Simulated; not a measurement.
Program: an electronic-structure code. Geometries: PBE0-D4/def2-TZVP. ΔE: electronic, gas phase. CBS: MP2 limit from def2 TZ/QZ plus the TZ coupled-cluster correction, frozen cores. DFT in def2-TZVPP. For Br outer-core shells are correlated without core-valence functions, which leaves a few kJ/mol of doubt a bond. Scalar relativity is left out up to krypton. Each species was taken in one conformer, which may not be the lowest.

`C[Si](O)(Cl)Br` + `CO[SiH](C)F` → `C[Si](F)(Cl)Br` + `CO[SiH](C)O`  (redistribution)

```json
{"level": "ωB97X-V", "ΔE (kJ/mol)": "15.6"}
{"level": "r2SCAN", "ΔE (kJ/mol)": "15.1"}
```

Q: What does CCSD(T)/CBS give? (Estimate.)

A: the program gave: +15.6 kJ/mol. The listed levels differ from it by 0.0, -0.5 kJ/mol.

Largest T1 diagnostic among the species: 0.011.

CCSD(T)/CBS has its own doubt, a few kJ/mol and more with outer-core shells, so smaller differences from it don't rank the levels.

Wall times of runs on species here: CCSD(T)/def2-TZVPP single point (4 runs), 9.6 s to 6.8 min each. They ran on 2 to 4 threads of various AMD EPYC and Arm Neoverse processors (where recorded), plus one NVIDIA H100 GPU for one of the runs. Some shared hosts and GPUs; development build.
